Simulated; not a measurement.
Two structures of C3H9Cl4FSiSn, closed shell, reached by relaxing down either side of one saddle point (PBE0-D4/def2-TZVP). Energies are electronic, without zero-point energy. Program: an electronic-structure code. Basis: def2-TZVPP and def2-QZVPP. Cores are frozen in the correlated methods. Filled d shells of the heavier atoms are correlated. Core potentials replace the inner electrons of the atoms past krypton. The def2 sets are not built for correlating such inner shells, so the correlated values are less sure here. Extrapolation: Hartree–Fock as exp(−7.88 √X), correlation as X^−2.97. First:

```
19
angstrom
Si -0.0208 -0.3967 -0.8121
F 0.3698 0.8008 0.2197
C 0.8806 -1.9154 -0.2378
C 0.5469 0.1663 -2.4891
C -1.8646 -0.6007 -0.7251
Sn 0.3327 1.9202 2.9261
Cl -1.8703 1.6912 2.3384
Cl 0.3166 2.8137 5.0463
Cl 1.4679 3.4180 1.6250
Cl 1.3928 -0.1023 3.1221
H 0.5600 -2.2073 0.7648
H 0.6881 -2.7546 -0.9121
H 1.9596 -1.7452 -0.2111
H 0.3207 -0.5878 -3.2480
H 1.6255 0.3405 -2.4998
H 0.0506 1.0952 -2.7799
H -2.1819 -0.8883 0.2798
H -2.3759 0.3287 -0.9871
H -2.1981 -1.3767 -1.4199
```

Second:

```
19
angstrom
Si -0.7273 -0.4575 -0.5841
F 1.9737 1.4684 0.5917
C 0.6229 -1.6189 -0.0497
C -0.1776 0.6942 -1.9344
C -2.2850 -1.3727 -1.0342
Sn 1.7494 1.8767 2.4320
Cl -1.2279 0.7316 1.0712
Cl 0.2479 3.5631 2.7287
Cl 3.8142 2.6424 3.0588
Cl 1.3088 -0.0316 3.5987
H 0.3246 -2.1926 0.8303
H 0.8473 -2.3238 -0.8560
H 1.5357 -1.0691 0.1855
H 0.0878 0.1261 -2.8309
H 0.6974 1.2629 -1.6145
H -0.9716 1.3960 -2.1985
H -2.6203 -2.0060 -0.2100
H -3.0909 -0.6777 -1.2800
H -2.1091 -2.0114 -1.9048
```

Q: Which bonds change from the first to the second?

A: SnCl₄ ([Cl][Sn]([Cl])([Cl])[Cl]) + C₃H₉FSi (C[Si](C)(C)F) → SnCl₃F ([F][Sn]([Cl])([Cl])[Cl]) + C₃H₉ClSi (C[Si](C)(C)Cl); bonds formed: Si1–Cl7, F2–Sn6; bonds broken: Si1–F2, Sn6–Cl7.

Q: Give the saddle point's structure and its height above each. (To be estimated.)

A: Computed: 33.06 kcal/mol above the first and 16.17 kcal/mol above the second (CCSD(T) at an estimated basis limit (MP2 extrapolated from triple and quadruple zeta, plus CCSD(T) − MP2 in triple zeta)).
Si1  (-0.236, -0.357, -0.488)
F2  (1.255, 0.532, 0.554)
C3  (0.586, -1.949, 0.007)
C4  (0.362, 0.678, -1.910)
C5  (-2.000, -0.834, -0.937)
Sn6  (0.883, 1.665, 2.241)
Cl7  (-1.250, 0.877, 1.328)
Cl8  (-0.227, 2.782, 3.954)
Cl9  (1.929, 3.425, 1.199)
Cl10  (2.128, 0.158, 3.448)
H11  (0.354, -2.174, 1.052)
H12  (0.200, -2.771, -0.601)
H13  (1.670, -1.894, -0.087)
H14  (-0.060, 0.304, -2.846)
H15  (1.450, 0.694, -1.974)
H16  (0.022, 1.710, -1.784)
H17  (-2.496, -1.400, -0.145)
H18  (-2.619, 0.030, -1.185)
H19  (-1.950, -1.476, -1.825)
(Å)

No T1 diagnostic of these runs exceeds 0.012.

Ligand swaps between two centres remove the fluorinated layer in thermal atomic layer etching, and scramble precursors in the gas phase.

Labels in which every atom is bracketed show which atoms are joined, not bond orders.

For scale, one of the runs: CCSD(T)/def2-TZVPP, 510 basis functions, launched by `dft run in.yaml --threads 11 --pin off --events-out ev --progress --plain --max-ram 120832MiB --backend cuda --devices 0, --max-vram 75GiB`. The run took 52 s on 11 CPU threads of an AMD EPYC 7R13 and one NVIDIA H100 (shared host), with 1.4 GiB of host memory at its peak.
